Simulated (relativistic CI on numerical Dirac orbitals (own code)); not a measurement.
# Sensitivity of the levels of Fm XVI to α and to the nuclear radius

Calculated at this level of theory: Dirac-Coulomb-Breit CI, KLI orbitals optimised for each configuration, derivatives by finite differences, unscaled Slater integrals, QED left out (own radial code, finite nucleus).

CI space (outside the closed core [Xe] 4f14 5d10): 5f5 6s2, 5f3 6s2 6p 7s, 5f3 6s2 7s2, 5f5 7s2. The list is cut by size and lacks configurations that can hold low levels.

With x = (α/α₀)² − 1 an excitation energy changes as ω = ω₀ + qx; K = 2q/ω₀ is the relative enhancement. Terms are leading LS components, so labels can repeat. The field-shift factor is F = δν/δ⟨r²⟩ for the transition from the lowest level.

Lowest level 5f5 6s2 6H°_5/2.

| Level | ω₀ (cm⁻¹) | q (cm⁻¹) | F (GHz/fm²) |
| --- | --- | --- | --- |
| 5f5 6s2 6H°_7/2 | 9863.5 | 12980 | 7.36 |
| 5f5 6s2 6F°_5/2 | 16756.1 | 8771 | 5.94 |
| 5f5 6s2 6F°_3/2 | 17668.8 | 11490 | 7.37 |
| 5f5 6s2 6H°_9/2 | 17826.4 | 20050 | 11.6 |
| 5f5 6s2 6F°_1/2 | 19133.9 | 14580 | 9.05 |
| 5f5 6s2 6H°_11/2 | 23821.0 | 22240 | 13.3 |
| 5f5 6s2 6F°_7/2 | 25253.9 | 18510 | 11.5 |
| 5f5 6s2 6H°_13/2 | 28178.1 | 21110 | 13.1 |
| 5f5 6s2 4I°_15/2 | 28535.3 | 11670 | 8.56 |
| 5f5 6s2 6F°_9/2 | 32352.4 | 22300 | 14.1 |
| 5f5 6s2 6F°_5/2 | 34721.2 | 21680 | 14 |
| 5f5 6s2 4M°_15/2 | 37672.2 | 25380 | 16.2 |
| 5f5 6s2 6F°_11/2 | 38384.2 | 23340 | 15.2 |

At this charge energies of transitions that change n are usually good to better than 1 %, and those within a shell (Δn = 0) to a few per cent. Terms inside the open d or f shell come out 10 to 20 % too wide with unscaled integrals. Levels and lines within the n = 5 or 6 shells can be off by up to 10 % or somewhat more, and those that change n by about 2 %, since core polarisation is missing.

(1) Which transition from the lowest level has the largest |K|?

Results:

(1) 5f5 6s2 6H°_7/2 at 9863.5 cm⁻¹, K = 2.63.
